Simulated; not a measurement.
Results of a calculation; reference values are marked as such.
All-electron atom: Rf in [Rn] 5f14 6d2 7s2.

Level of theory: Dirac Kohn-Sham, XLYP, spin-unpolarised, spherical densities, finite nucleus; open shells fill j = l - 1/2 first; Fermi nuclear charge, rms radius 5.95 fm (estimated from 0.836 A^(1/3) + 0.57 fm) (a radial shooting solver on a logarithmic mesh with Libxc functionals).

Energy parts (Ry):
| part | energy |
|---|---|
| total | -77432.5656 |
| kinetic | 102725.2313 |
| electron-nucleus | -207246.5773 |
| Hartree | 28306.7962 |
| exchange-correlation | -1218.0158 |

Orbitals (lengths in bohr, moments of r in powers of bohr; r(90%) holds 90 % of the orbital's charge):
orbital  occ.  eigenvalue (Ry)  r(90%)   <1/r>
1s1/2       2        -11549.59  0.0212   155.8
2s1/2       2        -2265.847  0.0741   40.69
2p1/2       2        -2199.071  0.0632   40.88
2p3/2       4        -1670.334  0.0792   26.31
3s1/2       2        -593.4361   0.180   14.53
3p1/2       2        -561.7343   0.172   14.49
3p3/2       4        -436.0850   0.202   10.61
3d3/2       4        -386.3238   0.179   10.51
3d5/2       6        -362.9834   0.187   9.848
4s1/2       2        -161.5970   0.374   6.223
4p1/2       2        -146.5494   0.374   6.126
4p3/2       4        -111.8469   0.429   4.802
4d3/2       4        -88.21402   0.429   4.632
4d5/2       6        -82.21019   0.444   4.396
4f5/2       6        -51.07527   0.433   4.168
4f7/2       8        -49.36933   0.440   4.080
5s1/2       2        -38.19018   0.741   2.846
5p1/2       2        -31.79011   0.765   2.737
5p3/2       4        -22.48223   0.883   2.223
5d3/2       4        -13.13569   0.975   2.007
5d5/2       6        -11.77639    1.02   1.909
5f5/2       6         -1.32122    1.46   1.426
5f7/2       8         -1.10220    1.52   1.381
6s1/2       2         -5.56870    1.63   1.190
6p1/2       2         -3.57857    1.82   1.066
6p3/2       4         -2.08559    2.25  0.8377
6d3/2       2         -0.17051    4.49  0.4877
6d5/2       0         -0.10973    5.26  0.4316
7s1/2       2         -0.40693    4.93  0.3800
7p1/2       0         -0.13371    7.22  0.2711
7p3/2       0         -0.06739    9.51  0.2028

The highest occupied level is 6d3/2 at -2.320 eV. Summed over all electrons, <r^2> = 88.19 bohr^2, which gives a Langevin (diamagnetic) susceptibility term of -69.8 x 10^-6 cm^3/mol.

The calculation behind this took 0.25 s of wall time on one thread (processor not recorded).
